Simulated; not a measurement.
Es4+, 95 electrons, occupied as [Hg] 5f9 6p4 6d2 (not the ground configuration). All-electron calculation, Dirac Kohn-Sham, exchange-only LDA, spin-unpolarised, spherical densities, point nucleus; open shells are shared between the two j in proportion to 2j + 1. Program: a radial shooting solver on a logarithmic mesh with Libxc functionals.

X-ray form factor f0, the Fourier transform of the density (f0(0) = 95):

| sin(theta)/lambda (1/angstrom) | f0 (electrons) |
|---|---|
| 0.05 | 94.116 |
| 0.1 | 91.634 |
| 0.15 | 87.987 |
| 0.2 | 83.688 |
| 0.25 | 79.172 |
| 0.3 | 74.736 |
| 0.4 | 66.663 |
| 0.5 | 59.863 |
| 0.6 | 54.187 |
| 0.8 | 45.337 |
| 1 | 38.789 |
| 1.25 | 32.549 |
| 1.5 | 27.534 |
| 2 | 20.037 |

Time and hardware: the run behind this needed 0.34 s of wall time on one thread (processor not recorded).
